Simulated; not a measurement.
Exchange energies: the exact (Fock) value of the Kohn-Sham orbitals and density-functional approximations, in hartree. Species: Cn [Rn] 5f14 6d10 7s2; Se4+ [Ar] 3d10 4s2; Bi3+ [Hg]; Cs [Xe] 6s1; Li [He] 2s1. Calculated with a radial shooting solver on a logarithmic mesh with Libxc functionals: non-relativistic Kohn-Sham, PBE, spin-polarised, spherical densities, point nucleus. Every spin shell is full or empty, so the densities are truly spherical. Functionals are evaluated on that one density, not self-consistently.

functional,Cn,Se4+,Bi3+,Cs,Li
exact,-595.266,-84.0822,-365.365,-184.037,-1.77080
LDA,-575.72,-79.355,-351.64,-175.41,-1.5315
B88,-595.39,-84.227,-365.55,-184.06,-1.7688
revPBE,-593.54,-83.996,-364.38,-183.47,-1.7760
PW91,-595.30,-84.184,-365.48,-184.01,-1.7571
PW86,-592.17,-84.239,-363.85,-183.59,-1.7830
B86b,-594.94,-84.233,-365.31,-183.99,-1.7676
EV93,-591.60,-84.262,-363.44,-183.34,-1.8576
APBE,-596.17,-84.548,-366.19,-184.55,-1.7796
revTPSS,-589.92,-83.492,-362.04,-182.30,-1.7771
SCAN,-594.91,-84.332,-365.51,-184.29,-1.7737
Tao-Mo,-590.25,-83.612,-362.28,-182.50,-1.7820
TASK,-585.65,-82.025,-358.81,-179.96,-1.7583

Run times: 5 timed runs behind this took 0.15 to 0.55 s of wall time each (median 0.37 s), on one thread (processor not recorded).
